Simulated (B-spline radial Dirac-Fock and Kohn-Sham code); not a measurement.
## Binding energies of Fm⁺ at several levels of theory

System: Fm⁺, configuration 1s2 2s2 2p6 3s2 3p6 3d10 4s2 4p6 4d10 4f14 5s2 5p6 5d10 5f12 6s2 6p6 6d1 (an excited configuration).

The density-functional columns are spherical, spin-unpolarised Dirac-Kohn-Sham results without Breit or QED terms: −ε is minus the orbital energy of the initial state and ΔSCF the difference of two total energies. The reference in the last column comes from Dirac-Fock energy differences between relaxed states, corrected for Breit and QED terms. All numbers are from a B-spline atomic structure program, in eV; a selection of levels is shown. For the 1s level of heavy atoms much of the gap between ΔSCF and the reference is the Breit and QED part, -991.4 eV here; for other levels the error of the functional can be larger.

```csv
level,PBE −ε,PBE ΔSCF,Dirac-Fock
K (1s),142142.9,143033.9,141929.3
L1 (2s),27431.5,27602.0,27594.3
L2 (2p1/2),26571.6,26800.1,26651.0
L3 (2p3/2),20725.4,20890.6,20876.3
M1 (3s),7106.6,7155.9,7224.6
M2 (3p1/2),6703.6,6758.1,6795.0
M3 (3p3/2),5327.5,5371.7,5424.9
M4 (3d3/2),4692.0,4746.6,4764.4
M5 (3d5/2),4427.5,4478.9,4504.1
N1 (4s),1897.9,1918.0,1968.4
N2 (4p1/2),1709.5,1729.9,1769.0
N3 (4p3/2),1336.0,1353.6,1394.1
N4 (4d3/2),1038.3,1056.3,1081.3
N5 (4d5/2),971.9,989.3,1014.7
O1 (5s),439.3,448.7,466.9
O2 (5p1/2),361.3,370.5,383.3
O3 (5p3/2),264.6,273.0,288.0
O4 (5d3/2),150.4,158.3,164.0
O5 (5d5/2),136.1,143.8,149.7
"O6,7 (5f)",10.77,17.17,13.71
P1 (6s),65.35,71.47,73.75
P2 (6p1/2),42.26,48.08,47.09
P3 (6p3/2),27.71,32.97,31.85
"P4,5 (6d)",5.79,9.28,8.34
```

Values without a named source are computed, but for edge energies of neutral atoms, which are taken from tables.
